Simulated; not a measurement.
Calculated with an electronic-structure code (gas phase, PBE0-D4/def2-TZVP geometries, no zero-point term in ΔE). CCSD(T)/CBS is the MP2 limit (def2-TZVPP, def2-QZVPP) plus CCSD(T) − MP2 in def2-TZVPP, frozen cores. This one scheme is used for every species. DFT in def2-TZVPP. B3LYP here is the variant with VWN-RPA as its local correlation; programs differ in this. For Br outer-core shells are correlated without core-valence functions, which leaves a few kJ/mol of doubt a bond. Scalar relativity is left out up to krypton. Each species was taken in one conformer, which may not be the lowest. Close contacts that the SMILES don't draw, and that count in the energies: Zn···O 2.23 Å in `OC[O][Zn][Br]`.

`C[N](C)[Zn][Br]` + `COCO` → `OC[O][Zn][Br]` + `CN(C)C`  (formal exchange of groups at a Zn–N bond)

Problem. Is it downhill or uphill in electronic energy at CCSD(T)/CBS, and by how much? (An estimate is asked.)

Solution. The program gave: Downhill: ΔE = -19.1 kcal/mol.

Problem. What do these levels give: r2SCAN-D4, B3LYP-D4, ωB97M-V, B2PLYP, PBE, r2SCAN, B3LYP, MP2/def2-TZVPP, CCSD/def2-TZVPP, CCSD(T)/def2-TZVPP, MP2/def2-QZVPP, CCSD/CBS(def2)? (An estimate is asked.)

Solution. Computed: r2SCAN-D4 -18.0, B3LYP-D4 -16.1, ωB97M-V -17.9, B2PLYP -16.7, PBE -15.3, r2SCAN -18.0, B3LYP -15.4, MP2/def2-TZVPP -17.7, CCSD/def2-TZVPP -18.2, CCSD(T)/def2-TZVPP -18.1, MP2/def2-QZVPP -18.4, CCSD/CBS(def2) -19.1 kcal/mol.

Largest T1 diagnostic among the species: 0.013.

From PBE to PBE0 (25 % exact exchange), in def2-TZVPP and without D4, ΔE moves by −1.4 kcal/mol. In def2-TZVPP, CCSD(T) changes the Hartree–Fock value by +1.0 kcal/mol (the triples alone add +0.0 kcal/mol) and MP2 changes it by +1.4 kcal/mol.

Wall times of runs on species here (8 to 13 atoms): PBE0-D4/def2-TZVPP single point (4 runs), 2.5 to 9 s each on 2 to 4 threads, plus one NVIDIA H100 GPU for one of the runs; PBE0-D4/def2-TZVP vibrational analysis (3 runs), 2.4 to 6.3 min each on 2 to 4 threads, plus one NVIDIA H100 GPU for one of the runs. They ran on various AMD EPYC, Arm Neoverse and Intel Xeon processors (where recorded). Some hosts and some GPUs were shared with other jobs. The program was a development build.
